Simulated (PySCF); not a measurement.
An unknown gives this computed stick spectrum. Computed with PySCF, TDDFT B3LYP/def2-SVPD, vertical, gas phase, core orbitals frozen in the response. Geometries: GFN2-xTB, one conformer each. Ions are computed without counter-ions or solvent.

```csv
state,E (eV),f
S1,3.10,0.023
S2,3.79,0.0052
S3,3.87,0.0041
S4,4.46,0.154
S5,4.90,0.058
S6,5.03,0.100
S7,5.22,0.098
S8,5.73,0.020
```

Task: Which candidate is it? All have the formula [C7H7OS]+.
A. `C#CC[c+]1occ(C)s1`
B. `[cH+]1occ(C(C=C)=C)s1`
C. `C#CC1=C[C+]1C[S@](C)=O`
D. `C#CCSc1c[c+]1OC`

Result: C. Its S1 lies at 3.10 eV; the nearest of the others has S1 at 3.45 eV. S1 is HOMO→LUMO (97%). Löwdin shares by element: HOMO oxygen 45%, sulfur 30%, carbon 17% or more; LUMO carbon 62% or more, sulfur 12% (atoms not listed hold the other 27%). At the same level the other candidates give, for their lowest levels:
- `C#CCSc1c[c+]1OC`: 4.48 eV (f 0.001); 4.53 eV (f 0.025); 5.37 eV (f 0.000); 5.47 eV (f 0.004); 5.49 eV (f 0.001); T1 4.02 eV; HOMO -11.35, LUMO -6.17 eV
- `C#CC[c+]1occ(C)s1`: 3.45 eV (f 0.000); 3.68 eV (f 0.068); 4.71 eV (f 0.111); 5.65 eV (f 0.000); 5.70 eV (f 0.000); T1 3.15 eV; HOMO -11.71, LUMO -7.34 eV
- `C=CC(=C)c1co[cH+]s1`: 2.47 eV (f 0.016); 4.16 eV (f 0.038); 4.26 eV (f 0.085); 4.58 eV (f 0.014); 5.35 eV (f 0.009); T1 2.12 eV; HOMO -10.82, LUMO -7.72 eV

Shape of the structure used: `[CH:1]#[C:2][c:3]1[cH:4][c+:5]1[CH2:6][S@:7]([CH3:8])=[O:9]`: C4–C5–C6–S7 -63°, C5–C6–S7–C8 118°.
Triplets come from the Tamm–Dancoff approximation.

Run times: 4 timed runs behind this (TDDFT B3LYP/def2-SVPD; inputs of 16 atoms) needed 54 to 67 s of wall time each, on one thread of Arm Neoverse V2. The hosts were shared, so the times are rough.
